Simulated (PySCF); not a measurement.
These compounds are isomers of formula C5H13FOSi2.

A. `O(CC)C/C([SiH3])=C/[SiH2]F`
B. `C/C(=C\C[SiH3])O[SiH2]CF`
C. `O[SiH2]/C(=C\C[SiH3])CCF`

Spectrum 1. 1H NMR (300 MHz, computed): δ 6.58 (t, 1H), 5.08 (s, 2H), 4.76 (m, 2H), 3.84 (t, 3H), 2.43 (m, 2H), 2.16 (m, 2H), 1.76 (br s, 1H). 13C{1H} NMR (computed): δ 152.7 (CH), 143.6 (C), 93.3 (CH2), 44.9 (CH2), 19.3 (CH2).

Spectrum 2. 1H NMR (300 MHz, computed): δ 6.75 (m, 1H), 5.53 (m, 2H), 4.23 (s, 2H), 4.02 (s, 3H), 3.85 (q, 2H), 1.24 (t, 3H). 13C{1H} NMR (computed): δ 171.9 (C), 142.7 (CH), 77.1 (CH2), 67.7 (CH2), 13.7 (CH3).

Spectrum 3. 1H NMR (300 MHz, computed): δ 5.20 (t, 1H), 5.15 (m, 2H), 5.02 (m, 2H), 3.79 (t, 3H), 1.97 (s, 3H), 1.60 (m, 2H). 13C{1H} NMR (computed): δ 151.9 (C), 111.8 (CH), 77.0 (CH2), 15.5 (CH3), 10.8 (CH2).

Relativity neglected, no solvent, averaged over atoms made equivalent by symmetry, fast rotation or ring inversion, one conformer. GFN2-xTB geometry; NMR shieldings at PBE0/pcSseg-1/GIAO; PySCF 2.14.0 with density-fitted response routines.

Scale: TMS for 1H, 13C (reference shieldings calculated alike). Splittings of carbon signals by F and P are missing where no couplings were computed. Where no couplings were computed, multiplicities follow the n + 1 count of equivalent neighbours, and m marks all less simple cases (inequivalent or close neighbours, rings, F or P nearby). Shifts are as computed. Against solution values, carbons near 30 ppm lie about +3 ppm off and those near 130 ppm about +5 ppm. Of 1211 compounds with measured shifts, 218 miss one by over three times the rms of a fit or turn the order of signals round; such compounds aren't used in these exercises. OH and NH positions are gas-phase values without hydrogen bonding to other molecules.

Task: Which spectrum belongs to which compound?

Result: 1–C, 2–A, 3–B.

- Spectrum 1 (C): 5 13C signals; δC 152.7 is an alkene CH; δC 143.6 is a fully substituted alkene carbon.
- Spectrum 2 (A): 5 13C signals; δC 142.7 is an alkene CH; δC 77.1 is an allylic sp3 CH2 bonded to O.
- Spectrum 3 (B): 5 13C signals; δC 151.9 is an alkene carbon bearing oxygen; δC 111.8 is a β carbon of an enol-ether or enamine type C=C.

Run times: 3 timed runs behind this (PBE0/pcSseg-1 NMR shielding; inputs of 22 atoms) took 43 to 63 s of wall time each, on one thread of Arm Neoverse V1 or Arm Neoverse V2. The hosts were shared with other jobs, which can slow a run.
